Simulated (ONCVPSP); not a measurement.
**PBE ONCV dataset for Ra, scalar-relativistic all-electron reference.**

Input for ONCVPSP 4.0.1:

```
# ATOM AND REFERENCE CONFIGURATION
# atsym  z   nc   nv     iexc    psfile
  Ra 88.00   13    3        4      upf
#
#   n    l    f
    1    0    2.00
    2    0    2.00
    2    1    6.00
    3    0    2.00
    3    1    6.00
    3    2   10.00
    4    0    2.00
    4    1    6.00
    4    2   10.00
    4    3   14.00
    5    0    2.00
    5    1    6.00
    5    2   10.00
    6    0    2.00
    6    1    6.00
    7    0    2.00
#
# PSEUDOPOTENTIAL AND OPTIMIZATION
# lmax
    2
#
#   l,   rc,      ep,       ncon, nbas, qcut
    0    2.75    0.00    4    7    4.10
    1    2.60    0.00    3    6    6.30
    2    2.95    0.32    4    9    3.10
#
# LOCAL POTENTIAL
# lloc, lpopt,  rc(5),   dvloc0
    4    5    1.80    3.00
#
# VANDERBILT-KLEINMAN-BYLANDER PROJECTORs
# l, nproj, debl
    0    2    1.70
    1    1    2.00
    2    1    2.20
#
# MODEL CORE CHARGE
# icmod, fcfact, rcfact
    3    5.25    1.70
#
# LOG DERIVATIVE ANALYSIS
# epsh1, epsh2, depsh
   -3.00    5.00    0.02
#
# OUTPUT GRID
# rlmax, drl
    6.00    0.01
#
# TEST CONFIGURATIONS
# ncnf
    4
# nvcnf
#   n    l    f
    3
    6    0    2.00
    6    1    6.00
    7    0    1.00
#
    3
    6    0    2.00
    6    1    6.00
    7    0    0.00
#
    3
    6    0    2.00
    6    1    6.00
    7    0    1.50
#
    4
    6    0    2.00
    6    1    6.00
    7    0    0.00
    7    1    1.00
#
```

Command:

```bash
oncvpsp.x < Ra.dat > Ra.out
```

Output (shortened: citation, most of the input echo, consistency checks and plot data are left out):

```
ONCVPSP  (Optimized Norm-Conservinng Vanderbilt PSeudopotential)
scalar-relativistic version 4.0.1

#   n    l    f        energy (Ha)
    1    0    2.00    -3.8309009E+03
    2    0    2.00    -7.0402255E+02
    2    1    6.00    -5.9288558E+02
    3    0    2.00    -1.7463542E+02
    3    1    6.00    -1.4342973E+02
    3    2   10.00    -1.1457413E+02
    4    0    2.00    -4.2846105E+01
    4    1    6.00    -3.2640982E+01
    4    2   10.00    -2.1766859E+01
    4    3   14.00    -1.0014265E+01
    5    0    2.00    -8.9099918E+00
    5    1    6.00    -5.8659073E+00
    5    2   10.00    -2.5431269E+00
    6    0    2.00    -1.2849717E+00
    6    1    6.00    -6.0928112E-01
    7    0    2.00    -1.2059893E-01

Reference configufation results
  iterations    23
  all-electron total energy (Ha)   -2.49743103D+04

Begin loop to  construct optimized pseudo wave functions
and semi-local pseudopoentials for all angular momenta

Calculating optimized projector #   1

 for l=   0

    Fraction of norm inside rc  0.962198
    Optimizing pswf for qcut=   4.09 a_B^-1,  ecut=   8.37 Ha
    Residual kinetic energy error=  1.54D-05 Ha

    Energy error per electron        Cutoff
         Ha          eV             Ha
         0.01000     0.27211        3.99
         0.00100     0.02721        6.09
         0.00010     0.00272        7.29
         0.00001     0.00027       10.20

Calculating optimized projector #   2

 for l=   0

    Fraction of norm inside rc  0.077642
    Optimizing pswf for qcut=   4.09 a_B^-1,  ecut=   8.37 Ha
    Residual kinetic energy error=  2.45D-05 Ha

    Energy error per electron        Cutoff
         Ha          eV             Ha
         0.01000     0.27211        1.84
         0.00100     0.02721        5.71
         0.00010     0.00272        7.39
         0.00001     0.00027       11.15

Calculating optimized projector #   1

 for l=   1

    Fraction of norm inside rc  0.786583
    Optimizing pswf for qcut=   6.31 a_B^-1,  ecut=  19.90 Ha
    Residual kinetic energy error=  4.08D-08 Ha

    Energy error per electron        Cutoff
         Ha          eV             Ha
         0.01000     0.27211        7.09
         0.00100     0.02721       10.31
         0.00010     0.00272       12.67
         0.00001     0.00027       14.50

WARNING wellstate: moderately localized bound state found for n= 6 l=  2
WARNING scattering state with energy  0.05000000
WARNING will be used for the first projector

   Wellstate for l =  2  n =  7
     eigenvalue =   0.0500
     asymptotic potential =   0.5500
     half-point radius = 25.9116

Calculating optimized projector #   1

 for l=   2

    Fraction of norm inside rc  0.075466
    Optimizing pswf for qcut=   3.09 a_B^-1,  ecut=   4.79 Ha
    Residual kinetic energy error=  3.49D-06 Ha

    Energy error per electron        Cutoff
         Ha          eV             Ha
         0.01000     0.27211        1.58
         0.00100     0.02721        2.69
         0.00010     0.00272        3.57
         0.00001     0.00027        4.38

Construct Vanderbilt / Kleinmman-Bylander projectors

B matrix Hermiticity error, ll=   0
   1   2    8.1479E-05

  Orthonormal projector coefficients  3.5625E+00  6.4044E-01

Model core correction analysis
  based on d2Exc/dn_idn_j

d2excae - all-electron derivatives

   -2.335909D-02   -1.855409D-02   -1.455308D-03
   -1.855395D-02   -2.065963D-02   -3.320317D-03
   -1.454799D-03   -3.318882D-03   -2.393811D-02

d2excps - pseudofunction derivatives with no core correction

   -3.866860D-02   -2.232048D-02   -2.983990D-03
   -2.232067D-02   -2.305235D-02   -3.669135D-03
   -2.985140D-03   -3.667699D-03   -2.411046D-02

rms 2nd derivative error    5.511924E-03

rmatch, rhocmatch    1.4658    2.0680

Teter function model core charge with specified parameters

d2excps - pseudofunction derivatives with core correction

   -1.643794D-02   -1.230561D-02   -1.425691D-03
   -1.230554D-02   -1.441181D-02   -3.051989D-03
   -1.425425D-03   -3.051248D-03   -2.286088D-02

rms 2nd derivative error    4.298960E-03

Pseudoatom total energy  -24.692414

Diagnostic tests using Vanderbilt-Kleinman-Bylander pseudopotentials
  1 or more projectors used as specified by nproj input data

   l    rcore       rmatch      e in        delta e   norm test  slope test

   0   2.7635487   2.8474561  -1.2849717   0.0000005   1.0001069   1.0001012
   0   2.7635487   2.8474561  -0.1205989   0.0000007   1.0000188   1.0000156

   1   2.6030788   2.6821139  -0.6092811  -0.0000023   0.9999978   1.0000018

   2   2.9515145   3.0411288   0.0500000   0.0000007   1.0000007   1.0000007

 Testing for bound ghosts
   n   l    E NL Schr. Eq   E Basis Diag.   E Cutoff

   1   0       -1.284971       -1.284943     24.99
   2   0       -0.120598       -0.107714     24.99

   2   1       -0.609283       -0.609199     14.71

   3   2       -0.048302       -0.041361     39.49

 Testing for highly-localized positive-energy ghosts
       l    <radius>/rc     E Basis Diag.   E Cutoff

       0        0.888025        2.789059     24.99  WARNING - GHOST(+)

Test configuration 0

   n   l     f        eae           eps        diff
   1   0  2.0000-3830.90094581
   2   0  2.0000 -704.02254607
   2   1  6.0000 -592.88558064
   3   0  2.0000 -174.63541542
   3   1  6.0000 -143.42973143
   3   2 10.0000 -114.57413411
   4   0  2.0000  -42.84610549
   4   1  6.0000  -32.64098220
   4   2 10.0000  -21.76685889
   4   3 14.0000  -10.01426514
   5   0  2.0000   -8.90999178
   5   1  6.0000   -5.86590726
   5   2 10.0000   -2.54312686
   6   0  2.0000   -1.28497173   -1.28497122    5.18D-07
   6   1  6.0000   -0.60928112   -0.60928343   -2.32D-06
   7   0  2.0000   -0.12059893   -0.12059826    6.66D-07

    Total energies and differences
      AE_ref= -2.49743103D+04  AE_tst= -2.49743103D+04  dif=  0.00D+00
      PS_ref= -2.46924136D+01  PS_tst= -2.46924136D+01  dif=  7.11D-15
      PSP excitation error= -7.11D-15

Test configuration 1

   n   l     f        eae           eps        diff
   1   0  2.0000-3831.11208771
   2   0  2.0000 -704.23353264
   2   1  6.0000 -593.09655715
   3   0  2.0000 -174.84636500
   3   1  6.0000 -143.64067711
   3   2 10.0000 -114.78508317
   4   0  2.0000  -43.05696922
   4   1  6.0000  -32.85182607
   4   2 10.0000  -21.97768594
   4   3 14.0000  -10.22508493
   5   0  2.0000   -9.12050053
   5   1  6.0000   -6.07626928
   5   2 10.0000   -2.75315950
   6   0  2.0000   -1.49371631   -1.49433450   -6.18D-04
   6   1  6.0000   -0.81570177   -0.81573995   -3.82D-05
   7   0  1.0000   -0.28321674   -0.28427522   -1.06D-03

    Total energies and differences
      AE_ref= -2.49743103D+04  AE_tst= -2.49741101D+04  dif=  2.00D-01
      PS_ref= -2.46924136D+01  PS_tst= -2.44918900D+01  dif=  2.01D-01
      PSP excitation error= -3.95D-04

Test configuration 2

   n   l     f        eae           eps        diff
   1   0  2.0000-3831.35967005
   2   0  2.0000 -704.48080411
   2   1  6.0000 -593.34380972
   3   0  2.0000 -175.09355671
   3   1  6.0000 -143.88786117
   3   2 10.0000 -115.03227425
   4   0  2.0000  -43.30398702
   4   1  6.0000  -33.09880451
   4   2 10.0000  -22.22463120
   4   3 14.0000  -10.47201574
   5   0  2.0000   -9.36681515
   5   1  6.0000   -6.32229822
   5   2 10.0000   -2.99855427
   6   0  2.0000   -1.73618819   -1.73978168   -3.59D-03
   6   1  6.0000   -1.05320931   -1.05519028   -1.98D-03

    Total energies and differences
      AE_ref= -2.49743103D+04  AE_tst= -2.49737372D+04  dif=  5.73D-01
      PS_ref= -2.46924136D+01  PS_tst= -2.41161861D+01  dif=  5.76D-01
      PSP excitation error= -3.21D-03

Test configuration 3

   n   l     f        eae           eps        diff
   1   0  2.0000-3831.00144089
   2   0  2.0000 -704.12298099
   2   1  6.0000 -592.98601152
   3   0  2.0000 -174.73583655
   3   1  6.0000 -143.53015106
   3   2 10.0000 -114.67455501
   4   0  2.0000  -42.94649373
   4   1  6.0000  -32.74136276
   4   2 10.0000  -21.86723292
   4   3 14.0000  -10.11463637
   5   0  2.0000   -9.01024266
   5   1  6.0000   -5.96610098
   5   2 10.0000   -2.64319147
   6   0  2.0000   -1.38455332   -1.38467556   -1.22D-04
   6   1  6.0000   -0.70798001   -0.70787215    1.08D-04
   7   0  1.5000   -0.19930253   -0.19957975   -2.77D-04

    Total energies and differences
      AE_ref= -2.49743103D+04  AE_tst= -2.49742305D+04  dif=  7.97D-02
      PS_ref= -2.46924136D+01  PS_tst= -2.46126214D+01  dif=  7.98D-02
      PSP excitation error= -6.84D-05

Test configuration 4

   n   l     f        eae           eps        diff
   1   0  2.0000-3831.16153052
   2   0  2.0000 -704.28297246
   2   1  6.0000 -593.14595666
   3   0  2.0000 -174.89591233
   3   1  6.0000 -143.69021802
   3   2 10.0000 -114.83462579
   4   0  2.0000  -43.10651579
   4   1  6.0000  -32.90135684
   4   2 10.0000  -22.02720529
   4   3 14.0000  -10.27460581
   5   0  2.0000   -9.16985186
   5   1  6.0000   -6.12548367
   5   2 10.0000   -2.80210491
   6   0  2.0000   -1.54198665   -1.54207689   -9.02D-05
   6   1  6.0000   -0.86146315   -0.86050529    9.58D-04
   7   1  1.0000   -0.19709534   -0.19815730   -1.06D-03

    Total energies and differences
      AE_ref= -2.49743103D+04  AE_tst= -2.49739977D+04  dif=  3.13D-01
      PS_ref= -2.46924136D+01  PS_tst= -2.43790469D+01  dif=  3.13D-01
      PSP excitation error= -8.26D-04
```

The run took about 11 s on one core of a shared server CPU.
